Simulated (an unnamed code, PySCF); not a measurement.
Spin gap between two states, R1 and P1; the higher of the two is an excited state, each structure at its B3LYP-D3(BJ)/def2-SVP stationary point, reached from a drawn start (curvature not checked). Both rings are planar: R1 has alternating bonds (D4h) and P1 equal bonds (D8h). Planar singlet cyclooctatetraene is the saddle for ring inversion, so the gaps are taken from that form and not from the lower, tub-shaped minimum.
R1, C8H8 (SMILES C1=C\C=C/C=C\C=C/1) (charge 0, multiplicity 1):
```xyz
16

C      1.844    -0.034     0.000
C      1.280     1.328     0.000
C      0.034     1.844     0.000
C     -1.328     1.280     0.000
C     -1.844     0.034     0.000
C     -1.280    -1.328     0.000
C     -0.034    -1.844     0.000
C      1.328    -1.280     0.000
H      2.939    -0.012     0.000
H      2.070     2.086     0.000
H      0.012     2.939     0.000
H     -2.086     2.070     0.000
H     -2.939     0.012     0.000
H     -2.070    -2.086     0.000
H     -0.012    -2.939     0.000
H      2.086    -2.070     0.000
```
P1, C8H8 (SMILES C1=C\C=C/C=C\C=C/1) (charge 0, multiplicity 3):
```xyz
16

C      1.8371     0.0000     0.0000
C      1.2990     1.2990     0.0000
C      0.0000     1.8371     0.0000
C     -1.2990     1.2990     0.0000
C     -1.8371     0.0000     0.0000
C     -1.2990    -1.2990     0.0000
C      0.0000    -1.8371     0.0000
C      1.2990    -1.2990     0.0000
H      2.9320     0.0000     0.0000
H      2.0733     2.0733     0.0000
H      0.0000     2.9320     0.0000
H     -2.0733     2.0733     0.0000
H     -2.9320     0.0000     0.0000
H     -2.0733    -2.0733     0.0000
H      0.0000    -2.9320     0.0000
H      2.0733    -2.0733     0.0000
```

P less R. No zero-point or thermal terms; singlets are restricted closed shells; open shells are unrestricted.

Cores are frozen in the correlated methods. CBS: X⁻³ extrapolation of the correlation energy, Hartree–Fock from the larger set.

Run with the unnamed code (Gaussian orbitals); PySCF for M06-2X and the D3/D4 terms. All values are computed, each at the level named.

```csv
level,spin gap (kcal/mol)
HF/cc-pVDZ,10.38
BLYP-D3(BJ)/def2-TZVPP,3.37
r2SCAN-D4/def2-TZVPP,-0.27
PBE0-D3(BJ)/def2-TZVPP,3.71
PBE0-D4/def2-TZVPP,3.71
M06-2X/def2-TZVPP,11.81
MP2/cc-pVTZ,11.08
"MP2/CBS(cc-pVTZ, cc-pVQZ)",(withheld)
SCS-MP2/cc-pVDZ,(withheld)
```

Question: What belongs in the gaps?

Answer: 
- MP2/CBS(cc-pVTZ, cc-pVQZ), spin gap (kcal/mol): 11.18
- SCS-MP2/cc-pVDZ, spin gap (kcal/mol): 16.47

The unnamed code is a first-principles code.
